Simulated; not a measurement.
```yaml
crystal:
  periodic: [false, false, false]
  atoms:
    - {symbol: C, position_ang: [-3.492402, -0.680387, 0.951679]}
    - {symbol: C, position_ang: [-2.407755, 0.137534, 0.396097]}
    - {symbol: C, position_ang: [-1.876807, -0.395242, -0.868012]}
    - {symbol: C, position_ang: [-0.760669, 0.372000, -1.447453]}
    - {symbol: N, position_ang: [0.403834, 0.362432, -0.671108]}
    - {symbol: C, position_ang: [0.634048, 1.186190, 0.359108]}
    - {symbol: C, position_ang: [1.954454, 0.908955, 0.829993]}
    - {symbol: N, position_ang: [2.135845, -0.382137, 0.273352]}
    - {symbol: C, position_ang: [3.355324, -1.030733, 0.384395]}
    - {symbol: C, position_ang: [1.301262, -0.555502, -0.740812]}
    - {symbol: H, position_ang: [-4.313367, -0.759387, 0.274848]}
    - {symbol: H, position_ang: [-3.865928, -0.270436, 1.861000]}
    - {symbol: H, position_ang: [-3.160268, -1.672012, 1.162216]}
    - {symbol: H, position_ang: [-2.753364, 1.136422, 0.232132]}
    - {symbol: H, position_ang: [-1.605594, 0.224850, 1.094794]}
    - {symbol: H, position_ang: [-1.557746, -1.405759, -0.728366]}
    - {symbol: H, position_ang: [-2.654211, -0.430767, -1.601469]}
    - {symbol: H, position_ang: [-0.508451, -0.015201, -2.406789]}
    - {symbol: H, position_ang: [-1.041434, 1.390831, -1.586706]}
    - {symbol: H, position_ang: [0.170416, 2.130661, 0.378729]}
    - {symbol: H, position_ang: [2.107998, 0.869588, 1.889529]}
    - {symbol: H, position_ang: [3.272215, -2.025153, 0.012631]}
    - {symbol: H, position_ang: [3.635683, -1.083273, 1.411098]}
    - {symbol: H, position_ang: [4.139904, -0.528304, -0.139916]}
    - {symbol: H, position_ang: [1.250990, -1.410069, -1.349706]}
    - {symbol: O, position_ang: [2.948903, 1.812779, 0.440267]}
    - {symbol: H, position_ang: [2.687111, 2.112110, -0.411529]}
basis:
  gaussian: {orbitals: 6-31G, point_charges: [{charge: 0.50, position_ang: [8.096, 0.414, -0.328]}]}
hamiltonian: {xc: {name: HF}}
correlation: {active_space: {window: {electrons: 2, orbitals: 1}}}
scf: {omitted_lower_state_checks: [starts]}
output: {forces: true}
```

```sh
$ dft run in.yaml --threads 4 --pin off --events-out ev --progress --plain --max-ram 6963MiB
```

It prints (some lines left out):

```
Functional definition: HF
1867 factors; integrals over basis functions are off by at most 2.6e-4 eV
mean field evaluation 1: about -13481.9456 eV, gradient 4.6e1 eV
mean field evaluation 2: about -13481.9585 eV, gradient 4.6e1 eV
mean field evaluation 4: about -13487.5062 eV, gradient 5.6e0 eV
mean field evaluation 8: about -13487.5933 eV, gradient 2.2e-1 eV
mean field -13487.59359348 eV, -495.6599223411 hartree, gradient 2.8e-6 eV, S^2 0.000000; 0 other end points of the search recorded, 0 dependent functions left out
reference -13487.59359348 eV, -495.6599223411 hartree; 43, 43 occupied and 88, 88 virtual orbitals, 1867 factors
state -13487.59359348 eV, -495.6599223411 hartree
Total energy: -13487.59359348 eV, -495.6599223411 hartree
Atom 0 at    -3.492402    -0.680387     0.951679 Å, force    -0.995280    -0.717894     0.517290 eV/Å
Atom 1 at    -2.407755     0.137534     0.396097 Å, force     0.569351     1.185094     0.681408 eV/Å
Atom 2 at    -1.876807    -0.395242    -0.868012 Å, force    -0.442925    -1.124055    -0.675346 eV/Å
Atom 3 at    -0.760669     0.372000    -1.447453 Å, force    -0.516708     0.926655    -1.630671 eV/Å
Atom 4 at     0.403834     0.362432    -0.671108 Å, force     0.391087    -1.237845    -0.862879 eV/Å
Atom 5 at     0.634048     1.186190     0.359108 Å, force    -1.032389     2.195783     1.158671 eV/Å
Atom 6 at     1.954454     0.908955     0.829993 Å, force    -0.275783    -0.636156     3.124762 eV/Å
Atom 7 at     2.135845    -0.382137     0.273352 Å, force     0.660448     0.005272     0.426849 eV/Å
Atom 8 at     3.355324    -1.030733     0.384395 Å, force     1.380403    -0.960658     0.384857 eV/Å
Atom 9 at     1.301262    -0.555502    -0.740812 Å, force    -1.068863    -1.079322    -1.395747 eV/Å
Atom 10 at    -4.313367    -0.759387     0.274848 Å, force    -0.620830    -0.068901    -0.447612 eV/Å
Atom 11 at    -3.865928    -0.270436     1.861000 Å, force    -0.290586     0.257656     0.640258 eV/Å
Atom 12 at    -3.160268    -1.672012     1.162216 Å, force     0.196628    -0.716408     0.182551 eV/Å
Atom 13 at    -2.753364     1.136422     0.232132 Å, force    -0.258430     0.720433    -0.064678 eV/Å
Atom 14 at    -1.605594     0.224850     1.094794 Å, force     0.337498     0.046706     0.497315 eV/Å
Atom 15 at    -1.557746    -1.405759    -0.728366 Å, force     0.156594    -0.731497     0.085990 eV/Å
Atom 16 at    -2.654211    -0.430767    -1.601469 Å, force    -0.554176    -0.059875    -0.498766 eV/Å
Atom 17 at    -0.508451    -0.015201    -2.406789 Å, force     0.078239    -0.220236    -0.697229 eV/Å
Atom 18 at    -1.041434     1.390831    -1.586706 Å, force    -0.229288     0.627726    -0.184094 eV/Å
Atom 19 at     0.170416     2.130661     0.378729 Å, force    -0.339301     0.534789     0.172725 eV/Å
Atom 20 at     2.107998     0.869588     1.889529 Å, force    -0.039660     0.016598     0.532467 eV/Å
Atom 21 at     3.272215    -2.025153     0.012631 Å, force     0.077719    -0.694843    -0.210703 eV/Å
Atom 22 at     3.635683    -1.083273     1.411098 Å, force     0.260007    -0.117645     0.637224 eV/Å
Atom 23 at     4.139904    -0.528304    -0.139916 Å, force     0.538668     0.248185    -0.371762 eV/Å
Atom 24 at     1.250990    -1.410069    -1.349706 Å, force     0.065140    -0.417031    -0.465965 eV/Å
Atom 25 at     2.948903     1.812779     0.440267 Å, force     1.601817     1.066704    -0.710585 eV/Å
Atom 26 at     2.687111     2.112110    -0.411529 Å, force     0.378686     0.921328    -0.846753 eV/Å
Dipole moment:    -0.510094    -0.512205    -0.724291 e Å
Checks for a lower state left out: starts
```

It took 4 s on 4 threads of AMD EPYC 7R43 on a shared host, peak host memory 0.61 GiB.
